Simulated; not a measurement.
`[AlH2][CH2][GaH2]` + `F[SiH2][GeH2][SiH3]` → `[SiH3][GeH2][GaH2]` + `F[SiH2][CH2][AlH2]`  (redistribution)

Computed with an electronic-structure code on PBE0-D4/def2-TZVP structures; ΔE is electronic, products minus reactants. CCSD(T)/CBS is the MP2 limit (def2-TZVPP, def2-QZVPP) plus CCSD(T) − MP2 in def2-TZVPP, frozen cores. DFT in def2-TZVPP. B3LYP here is the variant with VWN-RPA as its local correlation; programs differ in this. For Ga, Ge outer-core shells are correlated without core-valence functions, which leaves a few kJ/mol of doubt a bond. Scalar relativity is left out up to krypton. One conformer a species, not always the lowest.

| level | ΔE (kJ/mol) | difference from CCSD(T)/CBS |
| --- | --- | --- |
| PBE-D4 | -36.0 | 0.9 |
| PBE0-D4 | -39.3 | -2.4 |
| B3LYP-D4 | -39.9 | -3.0 |
| ωB97X-V | -38.7 | -1.8 |
| ωB97M-V | -42.4 | -5.5 |
| B2PLYP | -40.0 | -3.1 |
| PBE0 | -39.6 | -2.7 |
| HF/def2-TZVPP | -46.1 | -9.2 |
| MP2/def2-TZVPP | -39.3 | -2.4 |
| CCSD/def2-TZVPP | -40.1 | -3.2 |
| CCSD(T)/def2-TZVPP | -38.7 | -1.8 |
| HF/def2-QZVPP | -46.1 | -9.2 |
| SCS-MP2/def2-QZVPP | -38.5 | -1.6 |
| HF/CBS(def2) | -46.1 | -9.2 |
| MP2/CBS(def2) | -37.5 | -0.6 |
| CCSD/CBS(def2) | -38.3 | -1.4 |
| CCSD(T)/CBS | -36.9 | 0 |

Largest T1 diagnostic among the species: 0.013.

From PBE to PBE0 (25 % exact exchange), in def2-TZVPP and without D4, ΔE moves by −3.3 kJ/mol. In def2-TZVPP, CCSD(T) changes the Hartree–Fock value by +7.4 kJ/mol (the triples alone add +1.4 kJ/mol) and MP2 changes it by +6.8 kJ/mol.

CCSD(T)/CBS has its own doubt, a few kJ/mol and more with outer-core shells, so smaller differences from it don't rank the levels.

Wall-clock times of runs on species here (9 to 11 atoms): PBE-D4/def2-TZVPP single point (4 runs), 1.6 to 3.8 s each on 2 to 4 threads; PBE0-D4/def2-TZVP vibrational analysis (3 runs), 72 s to 2.9 min each on 2 threads, plus one NVIDIA H100 GPU for one of the runs. They ran on various AMD EPYC, Arm Neoverse and Intel Xeon processors. The hosts and some GPUs were shared, and the program was a development build.
